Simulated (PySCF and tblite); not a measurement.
Values are calculated unless marked as measured or tabulated.
C8H16, numbered as in [CH3:1][C@@H:2]1[CH2:3][CH2:4][CH2:5][C@H:6]([CH3:7])[CH2:8]1.

Conformers came from 60 starts (ETKDG and KDG, MMFF94s, GFN2-xTB); geometries are GFN2-xTB. Weights use B3LYP-D3(BJ)/def2-SVP (IEF-PCM, chloroform) energies plus GFN2-xTB zero-point and thermal terms (modes under about 100 cm⁻¹ blended into free rotors). Symmetry numbers and mirror images are counted. Conformers within 3 kcal/mol (GFN2-xTB free energy) were kept, 10 at most. GIAO shieldings: mPW1PW91/pcSseg-1 (IEF-PCM, chloroform). Shifts are against TMS (¹H), TMS (¹³C) at the same level; of two unlike H on one atom, a is the less shielded. Programs: PySCF with density fitting and tblite.

**Question.** Predict the averaged NMR shifts at 298.15 K.

**Answer.** ¹H: 1.77 (H4a, 1H), 1.63 (H3a/H5a, 2H), 1.60 (H8a, 1H), 1.30 (H4b, 1H), 1.22 (H2/H6, 2H), 0.95 (H1/H7, 6H), 0.73 (H3b/H5b, 2H), 0.47 (H8b, 1H) ppm. ¹³C: 47.3 (C8), 38.6 (C3/C5), 37.0 (C2/C6), 30.9 (C4), 25.6 (C1/C7) ppm.

Shifts are unscaled: against experiment ¹³C can be off by 15 ppm or more and ¹H by 0.8 ppm.

Cost: the run behind this (24 atoms in its input) needed 56 s of wall time on one thread of Arm Neoverse V2. The host was shared, so the time is rough.
